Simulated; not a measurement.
Species: No84+. Configuration: [Ar].

Calculated with a radial shooting solver on a logarithmic mesh with Libxc functionals: scalar-relativistic Kohn-Sham, r2SCAN, spin-polarised, spherical densities, finite nucleus; meta-GGA in the generalised Kohn-Sham scheme; Fermi nuclear charge, rms radius 5.9 fm (estimated from 0.836 A^(1/3) + 0.57 fm).

Energy parts (hartree):
| part | energy |
|---|---|
| total | -27210.2909 |
| kinetic | 35537.7335 |
| electron-nucleus | -64725.1772 |
| Hartree | 2252.6309 |
| exchange-correlation | -275.4781 |

Orbitals (lengths in bohr, moments of r in powers of bohr; r(90%) holds 90 % of the orbital's charge):
[
 {"orbital": "1s", "occ.": "2", "eigenvalue (hartree)": "-5807.250", "<r>": "0.01161", "<r^4>": "1.105e-07", "r(90%)": "0.0218"},
 {"orbital": "2s", "occ.": "2", "eigenvalue (hartree)": "-1359.929", "<r>": "0.04835", "<r^4>": "0.00001381", "r(90%)": "0.0759"},
 {"orbital": "2p", "occ.": "6", "eigenvalue (hartree)": "-1140.654", "<r>": "0.04644", "<r^4>": "0.00001396", "r(90%)": "0.0761"},
 {"orbital": "3s", "occ.": "2", "eigenvalue (hartree)": "-532.3539", "<r>": "0.1199", "<r^4>": "0.0004025", "r(90%)": "0.176"},
 {"orbital": "3p", "occ.": "6", "eigenvalue (hartree)": "-470.0208", "<r>": "0.1241", "<r^4>": "0.0004859", "r(90%)": "0.185"}
]

The highest occupied level is 3p at -12789.9 eV. Summed over all electrons, <r^2> = 0.1619 bohr^2, which gives a Langevin (diamagnetic) susceptibility term of -0.128 x 10^-6 cm^3/mol. The electron density at the nucleus is 1.626e+07 e/bohr^3 (large components only). For comparison, the ionisation energy in NIST's Atomic Spectra Database is 12420 eV (theoretical). In exact Kohn-Sham theory the highest level is minus the ionisation energy, but local and semilocal functionals leave it too shallow, through self-interaction and a potential that decays too fast; potentials with the right tail come closer.

Beside tabulated values, note that scalar-relativistic runs lack spin-orbit coupling.

The calculation behind this needed 0.1 s (wall time) on one thread (processor not recorded).
